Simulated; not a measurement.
Reactions of `NC[SiH2]BF`.

Program: an electronic-structure code. Geometries: PBE0-D4/def2-TZVP. ΔE: electronic, gas phase. CCSD(T)/CBS is the MP2 limit (def2-TZVPP, def2-QZVPP) plus CCSD(T) − MP2 in def2-TZVPP, frozen cores. This one scheme is used for every species. DFT in def2-TZVPP. One conformer a species, not always the lowest.

```csv
reaction,CCSD(T)/CBS(def2) (kcal/mol)
`NC[SiH2]BF` + HCl → `FB[SiH2]Cl` + CH₃NH₂,-25.5
`NC[SiH2]BF` + H₂S → `FB[SiH2]S` + CH₃NH₂,-16.9
`NC[SiH2]BF` + H₂O → `OBF` + `NC[SiH3]`,-42.8
`NC[SiH2]BF` + H₂ → `FB[SiH3]` + CH₃NH₂,?
`NC[SiH2]BF` → `NCBF` + `[SiH2]`,44.2
`NC[SiH2]BF` + H₂ → `NC[SiH3]` + `BF`,-11.5
`NC[SiH2]BF` + NH₃ → `NC[SiH2]N` + `BF`,-18.8
`NC[SiH2]BF` + H₂O → `NC[SiH2]O` + `BF`,-29.5
`NC[SiH2]BF` + NH₃ → `N[SiH2]BF` + CH₃NH₂,?
`NC[SiH2]BF` + `[AlH3]` → `NC[SiH2][AlH2]` + `BF`,?
```

Task: Fill in the missing values. (Estimate.)

Result: Computed: `NC[SiH2]BF` + H₂ → `FB[SiH3]` + CH₃NH₂: -8.3 kcal/mol; `NC[SiH2]BF` + NH₃ → `N[SiH2]BF` + CH₃NH₂: -12.6 kcal/mol; `NC[SiH2]BF` + `[AlH3]` → `NC[SiH2][AlH2]` + `BF`: -7.4 kcal/mol.

Largest T1 diagnostic: 0.014, for `FB[SiH3]`.

Wall-clock times of runs on species here: PBE0-D4/def2-TZVP vibrational analysis (17 runs), 0.15 s to 2.5 min each. They ran on 2 threads of various AMD EPYC and Arm Neoverse processors (where recorded). Some shared hosts; development build.
